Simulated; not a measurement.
AlMe2(k2-BH4) (C₂H₁₀AlB), relaxed as a singlet with RKS B3LYP-D4/def2-SVP, starting from the GFN2-xTB geometry. Force threshold 0.02 eV/Å.

Start:

Cartesian coordinates in Å:
```
Al 0.087 0.129 -0.058
B -1.074 -1.688 0.574
C 2.050 0.114 0.228
C -0.930 1.647 -0.832
H 2.618 0.477 -0.637
H 2.421 -0.895 0.442
H 2.364 0.738 1.073
H -1.883 1.327 -1.272
H -0.383 2.177 -1.620
H -1.185 2.406 -0.083
H -0.536 -2.619 1.052
H -2.243 -1.710 0.424
H -0.528 -1.453 -0.571
H -0.779 -0.650 1.279
```

```tsv
step	energy (eV)	largest force component (eV/Å)	SCF passes
1	-9507.9328	0.724	14
2	-9508.0015	0.192	18
3	-9508.0077	0.034	19
4	-9508.0086	0.021	18
5	-9508.0095	0.109	16
6	-9508.0103	0.076	18
7	-9508.0113	0.038	17
8	-9508.0115	0.096	17
9	-9508.0120	0.032	12
10	-9508.0122	0.001	12
11	-9508.0123	0.005	18
12	-9508.0123	0.030	18
13	-9508.0123	0.005	12
```

Force components are those of the run's own axes.

End:

| atom | x (Å) | y (Å) | z (Å) |
| --- | --- | --- | --- |
| Al1 | 0.0942 | 0.1530 | -0.0432 |
| B2 | -1.0278 | -1.6686 | 0.4685 |
| C3 | 2.0160 | 0.1120 | 0.2896 |
| C4 | -0.9408 | 1.6335 | -0.7799 |
| H5 | 2.5853 | 0.2674 | -0.6438 |
| H6 | 2.3449 | -0.8445 | 0.7268 |
| H7 | 2.3192 | 0.9189 | 0.9797 |
| H8 | -2.0097 | 1.3865 | -0.8837 |
| H9 | -0.5651 | 1.9274 | -1.7759 |
| H10 | -0.8645 | 2.5299 | -0.1392 |
| H11 | -0.4503 | -2.6230 | 0.9307 |
| H12 | -2.2207 | -1.7146 | 0.2874 |
| H13 | -0.4813 | -1.4054 | -0.6639 |
| H14 | -0.7995 | -0.6725 | 1.2470 |

By distances, no bond broke or formed. The bond that changes most is Al1–B2, from 2.25 to 2.20 Å (atoms count from 1).

The force fell under the threshold at step 10, but the optimiser went on. No frequencies were taken in this run, so the end may be a saddle point.

Run time 29 s (2 threads of Arm Neoverse V1 on a shared host).
